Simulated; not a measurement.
Consider the formal exchange of groups at the Se–Ga bond: `[CH3][Ga]([CH3])[SeH]` + ethanol → `CC[SeH]` + `[CH3][Ga]([CH3])[OH]`.

Isolated molecules relaxed with PBE0-D4/def2-TZVP; ΔE leaves out vibrations. CCSD(T)/CBS is the MP2 limit (def2-TZVPP, def2-QZVPP) plus CCSD(T) − MP2 in def2-TZVPP, frozen cores. Functionals use def2-TZVPP. For Ga, Se outer-core shells are correlated without core-valence functions, which leaves a few kJ/mol of doubt a bond. Scalar relativity is left out up to krypton. Each species was taken in one conformer, which may not be the lowest.

`[CH3][Ga]([CH3])[SeH]`:

Z-matrix (Å, degrees):
```
C
Ga 1 1.965
H 1 1.094 2 109.3
H 1 1.091 2 111.4 3 -119.1
H 1 1.092 2 111.2 3 118.9
C 2 1.965 1 126.5 3 -88.9
Se 2 2.343 1 118.2 3 90.2
H 6 1.093 2 110.0 1 -61.0
H 6 1.093 2 110.1 1 57.1
H 6 1.090 2 112.0 1 178.1
H 7 1.468 2 93.8 1 0.9
```

`CCO`:

Cartesian coordinates in Å:
```
C 0.500 0.085 0.759
C -0.484 0.286 -0.373
O -0.153 -0.460 -1.526
H 0.242 0.714 1.615
H 1.513 0.337 0.437
H 0.499 -0.954 1.102
H -0.485 1.331 -0.692
H -1.503 0.051 -0.035
H -0.130 -1.390 -1.286
```

`CC[SeH]`:

Cartesian coordinates in Å:
```
C -0.776 0.521 -0.303
C 0.383 0.098 0.571
Se 0.907 -1.775 0.344
H -1.046 1.563 -0.100
H -1.653 -0.102 -0.123
H -0.522 0.442 -1.362
H 0.131 0.168 1.630
H 1.268 0.713 0.405
H 1.308 -1.628 -1.061
```

`[CH3][Ga]([CH3])[OH]`:

Z-matrix (Å, degrees):
```
C
Ga 1 1.957
H 1 1.093 2 110.7
H 1 1.090 2 110.3 3 -120.4
H 1 1.093 2 110.9 3 119.0
C 2 1.967 1 129.2 3 -60.2
O 2 1.800 1 112.8 3 119.6
H 6 1.091 2 112.0 1 -175.4
H 6 1.093 2 110.1 1 64.0
H 6 1.093 2 110.5 1 -54.2
H 7 0.959 2 114.3 1 -180.0
```

CCSD(T)/CBS gives +3.9 kJ/mol.

(1) Another level gave +8.3 kJ/mol. Which?
A. HF/def2-TZVPP
B. CCSD(T)/def2-TZVPP
C. ωB97X-V/def2-TZVPP
D. BHLYP/def2-TZVPP

Largest T1 diagnostic among the species: 0.013.

## Answers

(1) C. ωB97X-V 8.3, BHLYP 14.5, HF/def2-TZVPP 21.2, CCSD(T)/def2-TZVPP 4.0 kJ/mol.

From BLYP to BHLYP (50 % exact exchange), in def2-TZVPP and without D4, ΔE moves by +9.2 kJ/mol. Leaving LDA and LC-ωPBE aside and taking each functional with its dispersion term where it has one, the values, not all of them listed here, spread over 11.7 kJ/mol, from BLYP-D4 to BHLYP-D4. LDA lies +3.2 kJ/mol from PBE without D4.

CCSD(T)/CBS has its own doubt, a few kJ/mol and more with outer-core shells, so smaller differences from it don't rank the levels.

Wall times of runs on species here (9 to 11 atoms): BLYP-D4/def2-TZVPP single point (4 runs), 1.6 to 2.7 s each; PBE0-D4/def2-TZVPP single point (4 runs), 2.1 to 4.3 s each; wB97X-V/def2-TZVPP single point (4 runs), 5.5 to 11 s each; MP2/def2-QZVPP single point (4 runs), 15 to 33 s each; CCSD(T)/def2-TZVPP single point (4 runs), 30 s to 5.6 min each; PBE0-D4/def2-TZVP vibrational analysis (4 runs), 63 s to 3.7 min each. They ran on 2 to 4 threads of Arm Neoverse V2 (where recorded). Some hosts were shared, and the program was a development build.
